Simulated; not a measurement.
Nudged elastic band run: ClH8NO3SiZr

Input file:

```yaml
crystal:
  periodic: [false, false, false]
  atoms:
    - { symbol: Zr, position_ang: [0.010416, -0.372974, 0.206186] }
    - { symbol: "N", position_ang: [0.097516, -0.063052, 2.226058] }
    - { symbol: H, position_ang: [-0.607954, -0.302201, 2.899606] }
    - { symbol: H, position_ang: [0.853619, 0.400591, 2.698204] }
    - { symbol: O, position_ang: [1.584277, 0.577453, -0.345174] }
    - { symbol: H, position_ang: [2.386606, 0.926858, -0.686022] }
    - { symbol: O, position_ang: [-1.438297, 0.619643, -0.715296] }
    - { symbol: H, position_ang: [-1.555106, 1.414153, -1.208379] }
    - { symbol: Cl, position_ang: [0.585812, -2.669201, -0.522429] }
    - { symbol: O, position_ang: [-2.00741, -1.532696, 0.715351] }
    - { symbol: Si, position_ang: [-3.577416, -1.024198, 0.289638] }
    - { symbol: H, position_ang: [-4.463373, -2.049292, 0.888357] }
    - { symbol: H, position_ang: [-3.835852, 0.277425, 0.913391] }
    - { symbol: H, position_ang: [-3.771175, -1.02531, -1.165622] }
    - { symbol: H, position_ang: [-1.866563, -2.465, 0.826731] }
basis:
  gaussian: { orbitals: def2-SVP }
hamiltonian:
  xc: hf
neb:
  order_check: false
  images: 7
  f_tol: 0.05
  max_iterations: 60
  final_atoms:
    - { symbol: Zr, position_ang: [-0.37288647, -0.30466413, -0.26246486] }
    - { symbol: "N", position_ang: [-0.47139978, 0.44639467, 2.089731] }
    - { symbol: H, position_ang: [0.33918625, 0.11013744, 2.58430681] }
    - { symbol: H, position_ang: [-0.46502918, 1.45309106, 2.12469367] }
    - { symbol: O, position_ang: [1.23030479, -1.18993382, 0.41457696] }
    - { symbol: H, position_ang: [1.99554861, -1.70751163, 0.23407014] }
    - { symbol: O, position_ang: [-0.31503663, 1.62521698, -0.55111423] }
    - { symbol: H, position_ang: [-0.22513013, 2.34319041, -1.15316914] }
    - { symbol: Cl, position_ang: [-0.21741677, -1.02210404, -2.59791549] }
    - { symbol: O, position_ang: [-2.1192527, -1.10486897, 0.18714274] }
    - { symbol: Si, position_ang: [-3.57545953, -1.84283811, 0.30383045] }
    - { symbol: H, position_ang: [-3.43451306, -3.31357634, 0.19691303] }
    - { symbol: H, position_ang: [-4.18307548, -1.53310107, 1.62476709] }
    - { symbol: H, position_ang: [-4.49981677, -1.36948588, -0.75179753] }
    - { symbol: H, position_ang: [-1.29092315, 0.12225242, 2.57702937] }
  initial_path:
    images:
      - { positions_ang: [[0.010416, -0.372974, 0.206186], [0.097516, -0.063052, 2.226058], [-0.607954, -0.302201, 2.899606], [0.853619, 0.400591, 2.698204], [1.584277, 0.577453, -0.345174], [2.386606, 0.926858, -0.686022], [-1.438297, 0.619643, -0.715296], [-1.555106, 1.414153, -1.208379], [0.585812, -2.669201, -0.522429], [-2.00741, -1.532696, 0.715351], [-3.577416, -1.024198, 0.289638], [-4.463373, -2.049292, 0.888357], [-3.835852, 0.277425, 0.913391], [-3.771175, -1.02531, -1.165622], [-1.866563, -2.465, 0.826731]] }
      - { positions_ang: [[0.00420865, -0.27594569, 0.14975139], [0.07834179, -0.03898235, 2.3045788], [-0.66706204, -0.28868228, 2.94572993], [0.8653675, 0.3809604, 2.78766645], [1.67012502, 0.44335701, -0.44284293], [2.35433138, 0.46846329, -0.7271181], [-1.33509749, 0.88566536, -0.71317416], [-1.66195101, 1.41971044, -1.13486303], [0.14436957, -2.51827835, -0.59884864], [-2.05812447, -1.25348175, 0.72678998], [-3.50471957, -1.14289419, 0.2324259], [-3.99991684, -2.22922035, 0.62007148], [-3.98062848, -0.22094623, 0.92543325], [-3.77144904, -1.00764998, -1.17519744], [-1.74269497, -1.90987632, 1.12019709]] }
      - { positions_ang: [[-0.0019987, -0.17891738, 0.09331678], [0.05916758, -0.0149127, 2.3830996], [-0.72617009, -0.27516355, 2.99185387], [0.877116, 0.3613298, 2.8771289], [1.75597304, 0.30926102, -0.54051185], [2.32205677, 0.01006859, -0.7682142], [-1.23189797, 1.15168771, -0.71105232], [-1.76879602, 1.42526788, -1.06134705], [-0.29707286, -2.3673557, -0.67526829], [-2.10883894, -0.97426751, 0.73822897], [-3.43202314, -1.26159038, 0.17521381], [-3.53646069, -2.4091487, 0.35178596], [-4.12540496, -0.71931746, 0.9374755], [-3.77172308, -0.98998996, -1.18477288], [-1.61882693, -1.35475264, 1.41366319]] }
      - { positions_ang: [[-0.00820605, -0.08188907, 0.03688217], [0.03999337, 0.00915695, 2.4616204], [-0.78527813, -0.26164483, 3.0379778], [0.88886449, 0.34169919, 2.96659136], [1.84182107, 0.17516503, -0.63818078], [2.28978215, -0.44832612, -0.80931029], [-1.12869846, 1.41771007, -0.70893048], [-1.87564103, 1.43082532, -0.98783108], [-0.7385153, -2.21643306, -0.75168793], [-2.15955341, -0.69505326, 0.74966795], [-3.35932671, -1.38028657, 0.11800171], [-3.07300453, -2.58907705, 0.08350045], [-4.27018145, -1.21768869, 0.94951775], [-3.77199712, -0.97232994, -1.19434833], [-1.4949589, -0.79962897, 1.70712928]] }
      - { positions_ang: [[-0.0144134, 0.01513924, -0.01955244], [0.02081917, 0.0332266, 2.5401412], [-0.84438617, -0.2481261, 3.08410174], [0.90061299, 0.32206859, 3.05605381], [1.92766909, 0.04106904, -0.7358497], [2.25750753, -0.90672082, -0.85040639], [-1.02549894, 1.68373243, -0.70680863], [-1.98248604, 1.43638276, -0.9143151], [-1.17995773, -2.06551041, -0.82810757], [-2.21026788, -0.41583902, 0.76110694], [-3.28663029, -1.49898277, 0.06078962], [-2.60954838, -2.7690054, -0.18478507], [-4.41495793, -1.71605992, 0.96156001], [-3.77227116, -0.95466993, -1.20392377], [-1.37109086, -0.24450529, 2.00059538]] }
      - { positions_ang: [[-0.10403166, -0.0648116, -0.08028054], [-0.10223557, 0.13651861, 2.42753865], [-0.54849307, -0.15856022, 2.959153], [0.55920245, 0.60482421, 2.82321377], [1.75332801, -0.26668167, -0.44824304], [2.1920178, -1.10691852, -0.57928726], [-0.84788336, 1.66910357, -0.66788503], [-1.54314706, 1.66308467, -0.97402861], [-0.93932249, -1.80465882, -1.27055955], [-2.18751409, -0.5880965, 0.61761589], [-3.3588376, -1.5849466, 0.12154983], [-2.81578955, -2.90514814, -0.08936055], [-4.35698732, -1.6703202, 1.12736178], [-3.95415756, -1.05837391, -1.09089221], [-1.35104893, -0.15281586, 2.14470387]] }
      - { positions_ang: [[-0.19364993, -0.14476245, -0.14100865], [-0.22529031, 0.23981063, 2.3149361], [-0.25259996, -0.06899433, 2.83420427], [0.21779191, 0.88757983, 2.59037374], [1.57898694, -0.57443239, -0.16063637], [2.12652807, -1.30711623, -0.30816813], [-0.67026778, 1.6544747, -0.62896143], [-1.10380809, 1.88978658, -1.03374212], [-0.69868725, -1.54380722, -1.71301153], [-2.16476029, -0.76035399, 0.47412484], [-3.43104491, -1.67091044, 0.18231004], [-3.02203072, -3.04129087, 0.00606398], [-4.29901671, -1.62458049, 1.29316355], [-4.13604396, -1.1620779, -0.97786065], [-1.331007, -0.06112643, 2.28881237]] }
      - { positions_ang: [[-0.2832682, -0.22471329, -0.20173676], [-0.34834504, 0.34310265, 2.20233355], [0.04329314, 0.02057156, 2.70925554], [-0.12361864, 1.17033544, 2.3575337], [1.40464586, -0.8821831, 0.12697029], [2.06103834, -1.50731393, -0.03704899], [-0.49265221, 1.63984584, -0.59003783], [-0.66446911, 2.1164885, -1.09345563], [-0.45805201, -1.28295563, -2.15546351], [-2.14200649, -0.93261148, 0.33063379], [-3.50325222, -1.75687428, 0.24307025], [-3.22827189, -3.17743361, 0.1014885], [-4.24104609, -1.57884078, 1.45896532], [-4.31793037, -1.26578189, -0.86482909], [-1.31096507, 0.03056299, 2.43292087]] }
      - { positions_ang: [[-0.37288647, -0.30466413, -0.26246486], [-0.47139978, 0.44639467, 2.089731], [0.33918625, 0.11013744, 2.58430681], [-0.46502918, 1.45309106, 2.12469367], [1.23030479, -1.18993382, 0.41457696], [1.99554861, -1.70751163, 0.23407014], [-0.31503663, 1.62521698, -0.55111423], [-0.22513013, 2.34319041, -1.15316914], [-0.21741677, -1.02210404, -2.59791549], [-2.1192527, -1.10486897, 0.18714274], [-3.57545953, -1.84283811, 0.30383045], [-3.43451306, -3.31357634, 0.19691303], [-4.18307548, -1.53310107, 1.62476709], [-4.49981677, -1.36948588, -0.75179753], [-1.29092315, 0.12225242, 2.57702937]] }
```

Command:

```bash
$ dft run input.yaml --threads 4 --pin off --max-ram 5120MiB --backend cpu --events-out ev --progress --plain --runs-dir out
```

Output, in part (warnings, iteration lines):

```
NEB end point (image 0): max|allowed force component| = 1.978e-2 eV/Å (the criterion of neb.relax_end_points is 1.000e-2)
NEB end point (image 8): max|allowed force component| = 8.773e-3 eV/Å (the criterion of neb.relax_end_points is 1.000e-2)
NEB iter   1: max|band force component| = 7.520e1 eV/Å  barrier→ = 21.0738 eV  barrier← = 22.3374 eV  Δτ_max = 0.2000 Å  (356 SCF iters)
NEB iter   2: max|band force component| = 1.229e1 eV/Å  barrier→ = 4.1854 eV  barrier← = 5.4490 eV  Δτ_max = 0.2000 Å  (300 SCF iters)
NEB iter   3: max|band force component| = 6.599e0 eV/Å  barrier→ = 2.2825 eV  barrier← = 3.5461 eV  Δτ_max = 0.2000 Å  (270 SCF iters)
NEB iter   4: max|band force component| = 3.063e0 eV/Å  barrier→ = 1.7942 eV  barrier← = 3.0579 eV  Δτ_max = 0.1991 Å  (265 SCF iters)
NEB iter   5: max|band force component| = 1.837e0 eV/Å  barrier→ = 1.1548 eV  barrier← = 2.4184 eV  Δτ_max = 0.2000 Å  (267 SCF iters)
NEB iter   6: max|band force component| = 2.420e0 eV/Å  barrier→ = 0.8888 eV  barrier← = 2.1524 eV  Δτ_max = 0.1008 Å  (268 SCF iters)
NEB iter   7: max|band force component| = 1.711e0 eV/Å  barrier→ = 0.6772 eV  barrier← = 1.9408 eV  Δτ_max = 0.1015 Å  (269 SCF iters)
NEB iter   8: max|band force component| = 7.277e-1 eV/Å  barrier→ = 0.4880 eV  barrier← = 1.7516 eV  Δτ_max = 0.2000 Å  (267 SCF iters)
NEB iter   9: max|band force component| = 4.983e-1 eV/Å  barrier→ = 0.3246 eV  barrier← = 1.5882 eV  CI = image 4  Δτ_max = 0.1996 Å  (268 SCF iters)
NEB iter  10: max|band force component| = 6.317e-1 eV/Å  barrier→ = 0.3599 eV  barrier← = 1.6235 eV  CI = image 4  Δτ_max = 0.1012 Å  (270 SCF iters)
NEB iter  11: max|band force component| = 6.900e-1 eV/Å  barrier→ = 0.3839 eV  barrier← = 1.6475 eV  CI = image 4  Δτ_max = 0.0502 Å  (268 SCF iters)
NEB iter  12: max|band force component| = 5.657e-1 eV/Å  barrier→ = 0.3907 eV  barrier← = 1.6543 eV  CI = image 4  Δτ_max = 0.1003 Å  (270 SCF iters)
NEB iter  13: max|band force component| = 6.230e-1 eV/Å  barrier→ = 0.4108 eV  barrier← = 1.6744 eV  CI = image 4  Δτ_max = 0.1959 Å  (269 SCF iters)
NEB iter  14: max|band force component| = 4.612e-1 eV/Å  barrier→ = 0.4278 eV  barrier← = 1.6915 eV  CI = image 4  Δτ_max = 0.1975 Å  (271 SCF iters)
NEB iter  15: max|band force component| = 5.542e-1 eV/Å  barrier→ = 0.4340 eV  barrier← = 1.6976 eV  CI = image 4  Δτ_max = 0.1976 Å  (270 SCF iters)
NEB iter  16: max|band force component| = 5.670e-1 eV/Å  barrier→ = 0.4438 eV  barrier← = 1.7074 eV  CI = image 4  Δτ_max = 0.1833 Å  (268 SCF iters)
NEB iter  17: max|band force component| = 6.786e-1 eV/Å  barrier→ = 0.4444 eV  barrier← = 1.7080 eV  CI = image 4  Δτ_max = 0.0937 Å  (271 SCF iters)
NEB iter  18: max|band force component| = 7.627e-1 eV/Å  barrier→ = 0.4552 eV  barrier← = 1.7188 eV  CI = image 4  Δτ_max = 0.0934 Å  (270 SCF iters)
NEB iter  19: max|band force component| = 7.489e-1 eV/Å  barrier→ = 0.4658 eV  barrier← = 1.7295 eV  CI = image 4  Δτ_max = 0.1868 Å  (270 SCF iters)
NEB iter  20: max|band force component| = 9.429e-1 eV/Å  barrier→ = 0.5263 eV  barrier← = 1.7899 eV  CI = image 4  Δτ_max = 0.2000 Å  (269 SCF iters)
NEB iter  21: max|band force component| = 1.077e0 eV/Å  barrier→ = 0.6363 eV  barrier← = 1.8999 eV  CI = image 4  Δτ_max = 0.1811 Å  (269 SCF iters)
NEB iter  22: max|band force component| = 1.302e0 eV/Å  barrier→ = 0.7660 eV  barrier← = 2.0296 eV  CI = image 4  Δτ_max = 0.1987 Å  (268 SCF iters)
NEB iter  23: max|band force component| = 1.354e0 eV/Å  barrier→ = 0.8750 eV  barrier← = 2.1386 eV  CI = image 4  Δτ_max = 0.1998 Å  (270 SCF iters)
NEB iter  24: max|band force component| = 1.032e0 eV/Å  barrier→ = 0.9353 eV  barrier← = 2.1989 eV  CI = image 4  Δτ_max = 0.1995 Å  (268 SCF iters)
NEB iter  25: max|band force component| = 1.311e0 eV/Å  barrier→ = 0.9550 eV  barrier← = 2.2186 eV  CI = image 4  Δτ_max = 0.1995 Å  (268 SCF iters)
NEB iter  26: max|band force component| = 1.717e0 eV/Å  barrier→ = 1.0814 eV  barrier← = 2.3450 eV  CI = image 4  Δτ_max = 0.1994 Å  (270 SCF iters)
NEB iter  27: max|band force component| = 2.154e0 eV/Å  barrier→ = 1.2130 eV  barrier← = 2.4766 eV  CI = image 4  Δτ_max = 0.2000 Å  (268 SCF iters)
NEB iter  28: max|band force component| = 2.584e0 eV/Å  barrier→ = 1.2770 eV  barrier← = 2.5406 eV  CI = image 4  Δτ_max = 0.1996 Å  (271 SCF iters)
NEB iter  29: max|band force component| = 1.660e0 eV/Å  barrier→ = 0.6676 eV  barrier← = 1.9312 eV  CI = image 4  Δτ_max = 0.1994 Å  (270 SCF iters)
NEB iter  30: max|band force component| = 1.552e0 eV/Å  barrier→ = 0.2846 eV  barrier← = 1.5482 eV  CI = image 3  Δτ_max = 0.2000 Å  (270 SCF iters)
NEB iter  31: max|band force component| = 4.980e0 eV/Å  barrier→ = 0.4147 eV  barrier← = 1.6783 eV  CI = image 3  Δτ_max = 0.1015 Å  (267 SCF iters)
NEB iter  32: max|band force component| = 1.498e0 eV/Å  barrier→ = 0.4117 eV  barrier← = 1.6753 eV  CI = image 3  Δτ_max = 0.1985 Å  (268 SCF iters)
NEB iter  33: max|band force component| = 9.431e-1 eV/Å  barrier→ = 0.4443 eV  barrier← = 1.7079 eV  CI = image 3  Δτ_max = 0.1989 Å  (268 SCF iters)
NEB iter  34: max|band force component| = 5.319e-1 eV/Å  barrier→ = 0.4984 eV  barrier← = 1.7620 eV  CI = image 3  Δτ_max = 0.1993 Å  (269 SCF iters)
NEB iter  35: max|band force component| = 5.562e-1 eV/Å  barrier→ = 0.5251 eV  barrier← = 1.7887 eV  CI = image 3  Δτ_max = 0.1002 Å  (266 SCF iters)
NEB iter  36: max|band force component| = 5.913e-1 eV/Å  barrier→ = 0.5235 eV  barrier← = 1.7871 eV  CI = image 3  Δτ_max = 0.0502 Å  (270 SCF iters)
NEB iter  37: max|band force component| = 4.579e-1 eV/Å  barrier→ = 0.5235 eV  barrier← = 1.7871 eV  CI = image 3  Δτ_max = 0.1013 Å  (272 SCF iters)
NEB iter  38: max|band force component| = 4.708e-1 eV/Å  barrier→ = 0.5154 eV  barrier← = 1.7790 eV  CI = image 3  Δτ_max = 0.1002 Å  (271 SCF iters)
NEB iter  39: max|band force component| = 5.477e-1 eV/Å  barrier→ = 0.5069 eV  barrier← = 1.7705 eV  CI = image 3  Δτ_max = 0.1004 Å  (268 SCF iters)
NEB iter  40: max|band force component| = 6.060e-1 eV/Å  barrier→ = 0.4973 eV  barrier← = 1.7609 eV  CI = image 3  Δτ_max = 0.2000 Å  (269 SCF iters)
NEB iter  41: max|band force component| = 4.723e-1 eV/Å  barrier→ = 0.4760 eV  barrier← = 1.7396 eV  CI = image 3  Δτ_max = 0.2000 Å  (269 SCF iters)
NEB iter  42: max|band force component| = 5.785e-1 eV/Å  barrier→ = 0.4630 eV  barrier← = 1.7266 eV  CI = image 3  Δτ_max = 0.2000 Å  (270 SCF iters)
NEB iter  43: max|band force component| = 4.809e-1 eV/Å  barrier→ = 0.4546 eV  barrier← = 1.7182 eV  CI = image 3  Δτ_max = 0.1980 Å  (266 SCF iters)
NEB iter  44: max|band force component| = 3.952e-1 eV/Å  barrier→ = 0.4479 eV  barrier← = 1.7115 eV  CI = image 3  Δτ_max = 0.1980 Å  (265 SCF iters)
NEB iter  45: max|band force component| = 4.605e-1 eV/Å  barrier→ = 0.4407 eV  barrier← = 1.7043 eV  CI = image 3  Δτ_max = 0.2000 Å  (266 SCF iters)
NEB iter  46: max|band force component| = 5.248e-1 eV/Å  barrier→ = 0.4761 eV  barrier← = 1.7397 eV  CI = image 3  Δτ_max = 0.1005 Å  (264 SCF iters)
NEB iter  47: max|band force component| = 6.446e-1 eV/Å  barrier→ = 0.4863 eV  barrier← = 1.7499 eV  CI = image 3  Δτ_max = 0.0501 Å  (272 SCF iters)
NEB iter  48: max|band force component| = 6.856e-1 eV/Å  barrier→ = 0.5015 eV  barrier← = 1.7651 eV  CI = image 3  Δτ_max = 0.1005 Å  (276 SCF iters)
NEB iter  49: max|band force component| = 8.294e-1 eV/Å  barrier→ = 0.5507 eV  barrier← = 1.8143 eV  CI = image 3  Δτ_max = 0.2000 Å  (272 SCF iters)
NEB iter  50: max|band force component| = 1.267e0 eV/Å  barrier→ = 0.7263 eV  barrier← = 1.9900 eV  CI = image 3  Δτ_max = 0.2000 Å  (269 SCF iters)
NEB iter  51: max|band force component| = 2.006e0 eV/Å  barrier→ = 0.9964 eV  barrier← = 2.2600 eV  CI = image 3  Δτ_max = 0.2000 Å  (270 SCF iters)
NEB iter  52: max|band force component| = 2.685e0 eV/Å  barrier→ = 1.2347 eV  barrier← = 2.4983 eV  CI = image 3  Δτ_max = 0.1992 Å  (270 SCF iters)
NEB iter  53: max|band force component| = 3.238e0 eV/Å  barrier→ = 1.3831 eV  barrier← = 2.6467 eV  CI = image 3  Δτ_max = 0.2000 Å  (268 SCF iters)
NEB iter  54: max|band force component| = 3.610e0 eV/Å  barrier→ = 1.4677 eV  barrier← = 2.7313 eV  CI = image 3  Δτ_max = 0.1992 Å  (268 SCF iters)
NEB iter  55: max|band force component| = 3.922e0 eV/Å  barrier→ = 1.5698 eV  barrier← = 2.8334 eV  CI = image 3  Δτ_max = 0.1996 Å  (269 SCF iters)
NEB iter  56: max|band force component| = 4.178e0 eV/Å  barrier→ = 1.6922 eV  barrier← = 2.9559 eV  CI = image 3  Δτ_max = 0.2000 Å  (269 SCF iters)
NEB iter  57: max|band force component| = 4.420e0 eV/Å  barrier→ = 1.8780 eV  barrier← = 3.1416 eV  CI = image 3  Δτ_max = 0.2000 Å  (272 SCF iters)
NEB iter  58: max|band force component| = 4.655e0 eV/Å  barrier→ = 2.1117 eV  barrier← = 3.3753 eV  CI = image 3  Δτ_max = 0.2000 Å  (269 SCF iters)
NEB iter  59: max|band force component| = 4.993e0 eV/Å  barrier→ = 2.4180 eV  barrier← = 3.6816 eV  CI = image 3  Δτ_max = 0.2000 Å  (269 SCF iters)
NEB iter  60: max|band force component| = 5.680e0 eV/Å  barrier→ = 2.8891 eV  barrier← = 4.1527 eV  CI = image 3  Δτ_max = 0.2000 Å  (271 SCF iters)
Error: NEB band did not converge after 60 iterations: max|band force component| = 5.68e0 eV/Å (threshold 5.0e-2); raise `neb.max_iterations` in a new run, which can start from the last band evaluated (`neb.initial_path`, with `crystal.atoms` and `neb.final_atoms` set to its first and last images), …
```

It did not converge within its limit. The band didn't meet its force threshold, so its energies are provisional: the largest band force was still 5.68 eV/Å, and over the last iterations the top moved between 2.11 and 2.89 eV. Neighbouring images lie up to 3.6 Å apart, so the band is torn or far too coarse. The orbitals stay closed-shell, which can raise the energy where a bond breaks towards radicals; this wasn't checked here.

Final band (atoms are numbered from 1 in the order of the input):

```json
{"image": "0", "path coordinate (Å)": "0.00", "energy (eV)": "0.00", "O10–H15 (Å)": "0.95", "N2–H15 (Å)": "3.40"}
{"image": "1", "path coordinate (Å)": "3.56", "energy (eV)": "0.11", "O10–H15 (Å)": "0.95", "N2–H15 (Å)": "3.12"}
{"image": "2", "path coordinate (Å)": "7.12", "energy (eV)": "0.26", "O10–H15 (Å)": "0.95", "N2–H15 (Å)": "2.38"}
{"image": "3", "path coordinate (Å)": "10.67", "energy (eV)": "2.89", "O10–H15 (Å)": "0.90", "N2–H15 (Å)": "2.70"}
{"image": "4", "path coordinate (Å)": "13.77", "energy (eV)": "-0.73", "O10–H15 (Å)": "2.43", "N2–H15 (Å)": "1.01"}
{"image": "5", "path coordinate (Å)": "16.86", "energy (eV)": "-1.22", "O10–H15 (Å)": "2.76", "N2–H15 (Å)": "1.01"}
{"image": "6", "path coordinate (Å)": "19.96", "energy (eV)": "-1.26", "O10–H15 (Å)": "2.95", "N2–H15 (Å)": "1.01"}
{"image": "7", "path coordinate (Å)": "23.05", "energy (eV)": "-1.26", "O10–H15 (Å)": "2.89", "N2–H15 (Å)": "1.01"}
{"image": "8", "path coordinate (Å)": "26.14", "energy (eV)": "-1.26", "O10–H15 (Å)": "2.81", "N2–H15 (Å)": "1.01"}
```

Time of the run: 17 min on 4 threads of Arm Neoverse V2 (shared host), peak memory 0.52 GiB.
